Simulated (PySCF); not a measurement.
Someone meant to run B3LYP/6-31G, IEF-PCM(water) run with PySCF on H2BBrFN (SMILES NB(F)Br), singlet, at a GFN2-xTB geometry.

Input for PySCF:
```python
from pyscf import gto, scf, dft, solvent

mol = gto.M(
    atom='''
B     0.070744   -0.866117    0.291784
F    -0.859496   -1.746208   -0.049613
Br   -0.105163    0.905225   -0.324835
N     1.135316   -1.257021    1.080790
H     1.872140   -0.638675    1.373641
H     1.243091   -2.198594    1.417643
''',
    basis='6-31g',
    charge=0,
    spin=0,
    verbose=4,
)

mf = dft.RKS(mol)
mf.xc = 'b3lyp'
mf = mf.PCM()
mf.with_solvent.method = 'IEFPCM-SMD'
mf.with_solvent.eps = 78.3553
mf.kernel()
```

Output, abridged:

```
level_shift factor = 0
DIIS = <class 'pyscf.scf.diis.CDIIS'>
diis_start_cycle = 1
diis_space = 8
diis_damp = 0
SCF conv_tol = 1e-09
SCF conv_tol_grad = None
SCF max_cycles = 50
direct_scf = True
direct_scf_tol = 1e-13
XC library pyscf.dft.libxc version 7.1.2
    S. Lehtola, C. Steigemann, M. J. T. Oliveira, and M. A. L. Marques,  SoftwareX 7, 1–5 (2018)
XC functionals = b3lyp
    P. J. Stephens, F. J. Devlin, C. F. Chabalowski, and M. J. Frisch,  J. Phys. Chem. 98, 11623 (1994)
radial grids:
    Treutler-Ahlrichs [JCP 102, 346 (1995); DOI:10.1063/1.469408] (M4) radial grids

becke partition: Becke, JCP 88, 2547 (1988); DOI:10.1063/1.454033
pruning grids: <function nwchem_prune>
grids dens level: 3
symmetrized grids: False
atomic radii adjust function: <function treutler_atomic_radii_adjust>
small_rho_cutoff = 0
******** <class 'pyscf.solvent.pcm.PCM'> (In testing) ********

WARN: PCM is an experimental feature. It is still in testing.
Features and APIs may be changed in the future.

lebedev_order = 29 (302 grids per sphere)
eps = 78.3553
frozen = False
Set gradient conv threshold to 3.16228e-05
Initial guess from minao.
tot grids = 82256
Traceback (most recent call last):
  File "input.py", line 23, in <module>
  File "<string>", line 2, in kernel
  File "site-packages/pyscf/scf/hf.py", line 2099, in scf
  File "site-packages/pyscf/scf/hf.py", line 132, in kernel
  File "site-packages/pyscf/solvent/_attach_solvent.py", line 88, in get_veff
  File "site-packages/pyscf/solvent/ddcosmo.py", line 764, in kernel
  File "site-packages/pyscf/solvent/pcm.py", line 470, in _get_vind
  File "site-packages/pyscf/solvent/pcm.py", line 445, in build
RuntimeError: Unknown implicit solvent model: IEFPCM-SMD
```

Q: Why isn't this the intended calculation, and what should change?

A: The model's name is misspelt. The program stops before any SCF cycle: `RuntimeError: Unknown implicit solvent model: IEFPCM-SMD`. Mend: 'IEF-PCM'.
```diff
 mf = mf.PCM()
-mf.with_solvent.method = 'IEFPCM-SMD'
+mf.with_solvent.method = 'IEF-PCM'
 mf.with_solvent.eps = 78.3553
```
The mended run converges to -2754.56020 Eh.
